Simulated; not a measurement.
Mean bond length (Å) of eight compounds of closed-shell metals: PBE-D3(BJ) beside B3LYP-D3(BJ), computed with an electronic-structure code for isolated molecules in the bases named; differences from unrounded values. The eight are the first of their class met in an unordered collection, after screening for sound electronic states; none was chosen by its value. Each level has its own optimised geometry.

```
molecule                                                                                                                                          basis  B3LYP-D3(BJ)  PBE-D3(BJ)  difference
---------------------------------------------------------------------------------------------------------------------------------------------  --------  ------------  ----------  ----------
Zn(Br)(NMe2) (C2H6BrNZn), SMILES C[N](C)[Zn][Br]                                                                                               def2-SVP         1.361       1.366       0.005
Zn(Br)(SeH) (BrHSeZn), SMILES [SeH][Zn][Br]                                                                                                    def2-SVP         2.010       2.009      -0.002
C2H6AlFO, SMILES [O]([AlH][F])CC                                                                                                               def2-SVP         1.335       1.344       0.009
AlCl₂HSe, SMILES [Cl][Al]([Cl])[SeH]                                                                                                           def2-SVP         1.992       2.001       0.009
C3H7Ga, SMILES C=C[CH2][GaH2]                                                                                                                  def2-SVP         1.347       1.355       0.007
Al(H)(Et)(vinyl) (C4H9Al), SMILES C[CH2][AlH][CH]=C                                                                                            def2-SVP         1.325       1.333       0.008
Ga(Cl)2(OH)(OH2) (Cl2GaH3O2), SMILES O.[OH][Ga]([Cl])[Cl] (of its parts, which are bonded in the computed structure), neutral, multiplicity 1  def2-SVP         1.591       1.602       0.011
Ga(Me)2(SH) (C₂H₇GaS), SMILES [CH3][Ga]([CH3])[SH]                                                                                             def2-SVP         1.415       1.421       0.005
```

PBE-D3(BJ) lies below B3LYP-D3(BJ) in 1 and above it in 7 of the eight; the mean signed difference is 0.006 and the largest 0.011 Å.
